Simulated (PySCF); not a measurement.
All of these have the formula C2H8N2Si2. Method: TDDFT CAM-B3LYP/def2-SVPD, vertical, gas phase, core orbitals frozen in the response in PySCF 2.14.0, density-fitted response routines. Geometries: PBE0-D3(BJ)/def2-SVP; one conformer of each isolated species. Triplets are in the Tamm–Dancoff approximation. 'Strongest' means the level of largest summed f among the lowest 10 singlets; it needn't be the same kind of state in each.

Question: Rank by computed energy of the strongest computed level, highest first.
A. `C#C[SiH2]N[SiH2]N`
B. `C=C[SiH]1N[SiH2]N1`
C. `C=CN1[SiH2]N[SiH2]1`
D. `N#CC[SiH2][SiH2]N`

Answer: D (7.84 eV), A (7.36 eV), B (6.90 eV), C (6.16 eV).

```csv
SMILES,strongest (eV),T1 (eV),α (au),LUMO (eV),S1 (eV),HOMO (eV),S1 mainly
N#CC[SiH2][SiH2]N,7.84,5.43,90.9,0.29,5.84,-8.87,H→L (92%)
C#C[SiH2]N[SiH2]N,7.36,4.92,88.9,0.80,5.95,-8.72,H-2→L (50%)
C=C[SiH]1N[SiH2]N1,6.90,4.16,86.0,0.35,5.63,-8.53,H→L (83%)
C=CN1[SiH2]N[SiH2]1,6.16,3.97,89.4,0.37,4.83,-7.36,H→L (92%)
```

H and L stand for HOMO and LUMO.

Timing: 4 timed runs behind this (TDDFT CAM-B3LYP/def2-SVPD; inputs of 14 atoms) took 65 s to 3.4 min of wall time each, on one thread of Arm Neoverse V1 or Arm Neoverse V2. The hosts were shared with other jobs.
